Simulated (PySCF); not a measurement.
BH2Cl, SMILES BCl. Atoms are numbered in the order given.

```xyz
4

B      0.0000     0.0000     1.1875
H      0.0000    -1.0456     1.7459
H      0.0000     1.0456     1.7459
Cl     0.0000     0.0000    -0.5547
```
Charge 0, spin multiplicity 1.

Geometry: B3LYP-D3(BJ)/def2-TZVP.

The numbers are results of HF/def2-TZVPD (PySCF), not measurements.

Mulliken values depend strongly on the basis, most of all with diffuse functions as here. Atomic charges (e):

```csv
atom,IAO,Mulliken
B1,0.12,0.19
H2,-0.01,0.04
H3,-0.01,0.04
Cl4,-0.10,-0.27
```
